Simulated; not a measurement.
Computed with an electronic-structure code on PBE0-D4/def2-TZVP structures; ΔE is electronic, products minus reactants. CCSD(T)/CBS is the MP2 limit (def2-TZVPP, def2-QZVPP) plus CCSD(T) − MP2 in def2-TZVPP, frozen cores. Each species was taken in one conformer, which may not be the lowest.

`C[Si](N)(F)Cl` + `OB[SiH3]` → `COB[SiH3]` + `N[SiH](F)Cl`  (substitution at a C–Si bond)

```csv
species,HF/def2-SVP energy (Eh)
`C[Si](N)(F)Cl`,-942.88339
`OB[SiH3]`,-391.24617
`COB[SiH3]`,-430.23885
`N[SiH](F)Cl`,-903.85848
```

Work out ΔE.

ΔE = (-430.23885) + (-903.85848) − (-942.88339) − (-391.24617) = 0.03223 Eh = +20.2 kcal/mol. CCSD(T)/CBS gives +24.3 kcal/mol.

Largest T1 diagnostic among the species: 0.014.

Leaving LDA and LC-ωPBE aside and taking each functional with its dispersion term where it has one, the values, not all of them listed here, spread over 2.8 kcal/mol, from BLYP-D4 to r2SCAN0-D4. At CCSD(T), def2-SVP lies −3.4 kcal/mol from the extrapolated value and def2-TZVPP −0.6 kcal/mol. From BLYP to BHLYP (50 % exact exchange), in def2-TZVPP and without D4, ΔE moves by +1.4 kcal/mol.

Wall times of runs on species here (7 to 11 atoms): LC-wPBE/def2-TZVPP single point (2 runs), 1.9 to 2.3 s each on 2 threads; PBE0-D4/def2-TZVP vibrational analysis (4 runs), 57 s to 3.4 min each on 2 to 4 threads. They ran on Arm Neoverse V1 or Intel Xeon Platinum 8488C (where recorded). Some hosts were shared with other jobs. The program was a development build.
